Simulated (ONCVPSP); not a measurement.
Scattering properties, ONCV potential for curium

```
Element                 : Cm
Generator               : ONCVPSP 4.0.1
Type                    : optimised norm-conserving Vanderbilt (ONCV)
Functional              : PBEsol
Relativity              : scalar-relativistic
Frozen core             : [Xe] 4f14 5d10
Valence charge          : 18
Reference configuration : 5f7 6s2 6p6 6d1 7s1 (charge +1)
Partial waves           : 6s+7s: rc 2.35 bohr, ncon 4, nbas 9, qcut 6.4 1/bohr, 2 projectors; 6p: rc 1.85 bohr, ncon 4, nbas 7, qcut 4.6 1/bohr, 2 projectors, debl 1 Ha; 6d: rc 2.45 bohr, ncon 4, nbas 8, qcut 4.6 1/bohr, 2 projectors, debl 2.3 Ha; 5f: rc 1.00 bohr, ncon 4, nbas 7, qcut 11.1 1/bohr, 2 projectors, debl 2.8 Ha
Local potential         : polynomial inside 0.75 bohr (lpopt 5, dvloc0 1 Ha)
Core correction         : polynomial model core, fcfact 0.7
```

In the p channel the program set the typed energies aside and used -1.192, 0.250 Ha.

The phase is arctan(r·R′/R) of the radial function R(r), unwrapped; energies in Ha, scanned from -4 to 5 Ha. A pole is an energy at which the radial function vanishes at the test radius. The pseudo phase is shifted by a multiple of π to meet the all-electron one at the reference energy, and phase errors are pseudo minus all-electron; the curves can meet again beyond the range given. Levels narrower than the energy grid can be missing from the lists of poles.

A narrow feature of the pseudo curve, probably an extra level, lies near -0.14 Ha in the s channel; the grid steps over it, so the window and error are not given (n/a).

```csv
channel,radius (bohr),reference energy (Ha),"poles, all-electron","poles, pseudo",unbroken range about the reference energy with phases within 0.05 rad,phase error 1 Ha above the reference energy (rad)
s,2.39,-0.36,"-2.17, 2.62","-2.17, 2.65",n/a,n/a
p,1.88,-1.19,0.30,0.30,below 3.3,-0.000
d,2.49,-0.29,0.67,0.67,the whole range,-0.000
f,1.01,-0.49,none,none,the whole range,+0.000
```

Note: ghosts flagged at negative energy: s at -813.4 eV, p at -419.9 eV, d at -151.8 eV, s at -3.4 eV; no localised positive-energy state flagged. A true bound ghost makes a file unfit for plane-wave use.

Phases in the f channel:

```tsv
E (Ha)	all-electron	pseudo
-3.98	0.738	0.737
-3.74	0.672	0.672
-3.50	0.597	0.596
-3.26	0.509	0.508
-3.02	0.408	0.407
-2.78	0.292	0.292
-2.54	0.163	0.163
-2.30	0.022	0.022
-2.06	-0.127	-0.127
-1.82	-0.276	-0.276
-1.58	-0.421	-0.421
-1.34	-0.555	-0.555
-1.10	-0.676	-0.676
-0.86	-0.783	-0.783
-0.62	-0.877	-0.877
-0.38	-0.957	-0.957
-0.14	-1.027	-1.027
0.10	-1.088	-1.088
0.34	-1.141	-1.140
0.58	-1.187	-1.187
0.82	-1.227	-1.227
1.06	-1.263	-1.263
1.30	-1.295	-1.295
1.54	-1.324	-1.324
1.78	-1.350	-1.350
2.02	-1.374	-1.374
2.26	-1.395	-1.395
2.50	-1.415	-1.415
2.74	-1.434	-1.434
2.98	-1.451	-1.451
3.22	-1.467	-1.467
3.46	-1.482	-1.482
3.70	-1.496	-1.496
3.94	-1.509	-1.509
4.18	-1.522	-1.522
4.42	-1.534	-1.534
4.66	-1.545	-1.545
4.90	-1.556	-1.556
```

Time and hardware: the ONCVPSP run behind this took 8.2 s of wall time on one thread (processor not recorded).
